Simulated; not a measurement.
The numbers are results of an electronic-structure code with PBE-D3(BJ)/def2-SVP, not measurements. All species are isolated molecules in the gas phase. One relaxed conformer stands for a flexible species; it need not be the lowest.  In the def2 sets, heavy atoms carry core potentials.

Reference species: football cage [(HSn)11(vinylSn)O14(OH)6]2+, five-coordinate site (charge +2, multiplicity 1).

The LUMO comes out as -8.22 eV and the HOMO–LUMO gap comes out as 3.72 eV. The HOMO is -11.93 eV.

Changed species: football cage [(HSn)11(methylSn)O14(OH)6]2+, five-coordinate site (Y = methyl; the reference has Y = vinyl).

Task: What does the change do to the LUMO, HOMO–LUMO gap and HOMO?

Result: the LUMO hardly moves; the HOMO–LUMO gap rises by 0.09 eV, to 3.81 eV; the HOMO falls by 0.11 eV, to -12.04 eV.
